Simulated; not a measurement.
Question: The mean radii <r> (bohr) of the occupied orbitals of an atom or ion are listed with their occupations. All-electron calculation, scalar-relativistic Kohn-Sham, LDA (Slater exchange, Perdew-Wang correlation), spin-unpolarised, spherical densities, point nucleus. Program: a radial shooting solver on a logarithmic mesh with Libxc functionals.

orbital  occ.      <r>
1s          2  0.01480
2s          2  0.06222
2p          6  0.05721
3s          2   0.1595
3p          6   0.1621
3d         10   0.1468
4s          2   0.3273
4p          6   0.3427
4d          8   0.3429
5s          1   0.5762

Name the element and its charge.

Answer: Z = 87, francium, charge +42: Fr42+ in [Kr] 4d8 5s1. The 1s radius gives Z: for a bare nucleus <r> = (2 gamma + 1)/(2Z) with gamma = sqrt(1 - (Z/c)^2), 0.01463 bohr for Z = 87, and screening makes it slightly larger (0.01480 here). The occupations add up to 45, and the charge is Z minus that.

Cost: the calculation behind this took 0.15 s on one thread (processor not recorded).
